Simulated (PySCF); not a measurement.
# Frontier orbitals and the lowest excitations

Compound: C₆H₈P₂.
Structure used (GFN2-xTB), in Å, numbered top down from 1:
```
atom  x, y, z in Å
C1    -1.1816   -1.4602    0.0166
C2     0.0585   -0.6085    0.0117
C3     1.2776   -1.2703    0.0346
P4     2.8911   -0.6448    0.0284
C5     2.6290    1.0608   -0.0163
P6     1.1695    1.9775   -0.0391
C7    -0.1002    0.7765   -0.0150
C8    -1.4868    1.3600   -0.0256
H9    -1.7799   -1.2670   -0.8733
H10   -0.9284   -2.5171    0.0376
H11   -1.7984   -1.2367    0.8865
H12    1.2375   -2.3547    0.0579
H13    3.5341    1.6619   -0.0308
H14   -2.0433    1.0325   -0.9042
H15   -2.0480    1.0509    0.8568
H16   -1.4383    2.4481   -0.0372
```

The calculation used PySCF, TDDFT CAM-B3LYP/def2-SVPD, vertical, gas phase, core orbitals frozen in the response.

Frontier orbitals with the atoms that hold most of them (Löwdin shares over 4%, at most four atoms; ? is withheld):

```
orbital  ε (eV)                           atoms
 HOMO-3   -9.51  P6 24%, P4 24%, C5 12%, C7 10%
 HOMO-2   -8.66  C5 31%, C2 16%, P6 14%, C3 12%
 HOMO-1   -8.50                               ?
   HOMO   -8.02  C7 22%, P4 20%, C3 17%, P6 16%
   LUMO   -0.81                               ?
 LUMO+1   -0.51  C5 24%, P4 21%, P6 16%, C2 13%
 LUMO+2    1.19   C1 20%, C8 14%, H9 7%, H11 7%
```

**Question.** Which atoms hold the LUMO, and with what shares?

**Answer.** P6 (bonded to 2 C) 22%; P4 (bonded to 2 C) 19%; C3 (bonded to C, P and H) 18%; C7 (bonded to 2 C and P) 18%. By element: phosphorus 41%, carbon 36% or more.

**Question.** Which atoms hold the HOMO-1, and with what shares?

**Answer.** P4 (bonded to 2 C) 36%; P6 (bonded to 2 C) 36%; C5 (bonded to 2 P and H) 11%; C3 (bonded to C, P and H) 6%. By element: phosphorus 72%, carbon 17% or more.

**Question.** The HOMO–LUMO gap is 7.21 eV. Where does the response calculation put the lowest singlet, and from which orbitals?

**Answer.** S1 is at 4.23 eV (f = 0.0097), 2.98 eV below the gap, made of HOMO→LUMO+1 (55%), HOMO-2→LUMO (35%). Its leading pair isn't HOMO and LUMO; the energies of that pair differ by 7.50 eV. Without the coupling terms of the response equations the lowest excitation would equal the gap.

**Question.** Give energy, strength and leading configuration of S2, S3 and S4, and follow the Löwdin shares of the leading atoms from the occupied to the empty orbital.

**Answer.** 
- S2 (4.34 eV, f 0.019), HOMO-1→LUMO (98%): P4 36% → 19%, P6 36% → 22%
- S3 (4.53 eV, f 0.0005), HOMO-1→LUMO+1 (98%): P4 36% → 21%, P6 36% → 16%, C5 11% → 24%
- S4 (4.63 eV, f 0.087), HOMO→LUMO (80%): C7 22% → 18%, P4 20% → 19%, P6 16% → 22%

Löwdin shares depend on the basis, the more so with diffuse functions.

The TDDFT CAM-B3LYP/def2-SVPD run behind this (16 atoms in its input) took 46 s on one thread of Arm Neoverse V2, with a peak memory of 1.1 GiB. The host was shared, so the time is rough.
